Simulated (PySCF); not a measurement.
Calculation: PBE-D3(BJ)/def2-TZVP // TPSS-D3(BJ)/def2-SVP (PySCF 2.14.0). Isolated molecules, 0 K electronic values unless said otherwise. One relaxed conformer stands for a flexible species; it need not be the lowest. 

Reference species: [Nb(=O)(F)3] (neutral, multiplicity 1).

The HOMO is -8.91 eV, the HOMO–LUMO gap is 5.61 eV and the coordination number is 4. The mean distance from the central atom to its bonded neighbours is 1.829 Å.

Changed species: [Nb(=O)(OCH3)3] (X = OCH3; the reference has X = F).

Q: Give the shifts of the HOMO, HOMO–LUMO gap, coordination number and mean distance from the central atom to its bonded neighbours.

A: the HOMO increases by 2.34 eV, to -6.57 eV; the HOMO–LUMO gap decreases by 0.36 eV, to 5.25 eV; the coordination number is nearly the same; the mean distance from the central atom to its bonded neighbours rises by 0.031 Å, to 1.860 Å.
